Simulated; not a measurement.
Start from `CO[SiH](F)N=C=O` and change one atom or group to get `CO[SiH](O)F`.

PBE0-D4/def2-TZVP geometries, multiplicity 1. Each molecule was computed in one conformer, which needn't be the lowest.

```
                                                                                  property  `CO[SiH](F)N=C=O`
ideal-gas entropy at 298 K and 1 bar (rigid rotor, harmonic PBE0-D4/def2-TZVP) / J/(mol·K)                405
                                            zero-point energy (PBE0-D4/def2-TZVP) / kJ/mol              181.6
                                                     HOMO–LUMO gap (B3LYP/def2-TZVPP) / eV               8.80
                                                         LUMO energy (PBE/def2-TZVPP) / eV              -0.62
                                                     LUMO energy (ωB97M-V/def2-TZVPP) / eV               2.31
                                                   HOMO–LUMO gap (ωB97M-V/def2-TZVPP) / eV              13.60
```

(1) Give the same properties after the change, and the shifts. (Estimate.)

Results:

(1) The program gave:
| property | `CO[SiH](O)F` | shift |
| --- | --- | --- |
| ideal-gas entropy at 298 K and 1 bar (rigid rotor, harmonic PBE0-D4/def2-TZVP) / J/(mol·K) | 350 | -55 |
| zero-point energy (PBE0-D4/def2-TZVP) / kJ/mol | 181.0 | -0.6 |
| HOMO–LUMO gap (B3LYP/def2-TZVPP) / eV | 8.99 | 0.19 |
| LUMO energy (PBE/def2-TZVPP) / eV | -0.04 | 0.58 |
| LUMO energy (ωB97M-V/def2-TZVPP) / eV | 2.37 | 0.06 |
| HOMO–LUMO gap (ωB97M-V/def2-TZVPP) / eV | 13.52 | -0.08 |

With PBE0 the HOMO rises by 0.22 eV and the LUMO rises by 0.50 eV, so the gap widens by about 0.28 eV. PBE moves the HOMO by 0.26 eV and ωB97M-V by 0.14 eV. The zero-point energy changes by -0.6 kJ/mol with -3 modes. Modes under 60 cm⁻¹, often nearly free rotors, make the harmonic entropy too high.

B3LYP here is the variant with VWN-RPA as its local correlation; programs differ in this.

Positive LUMOs are unbound, so they and the gaps depend on the basis.

Wall-clock times of runs on species here (10 to 11 atoms): B97M-V/def2-TZVPP single point (2 runs), 8 to 12 s each on 2 to 4 threads, plus one NVIDIA H100 GPU for one of the runs; PBE0-D4/def2-TZVP vibrational analysis (2 runs), 68 s to 1.8 min each on 2 to 4 threads, plus one NVIDIA H100 GPU for one of the runs. The processor was AMD EPYC 7R13 (where recorded). Some hosts and some GPUs were shared, so the times are rough. The program was a development build.
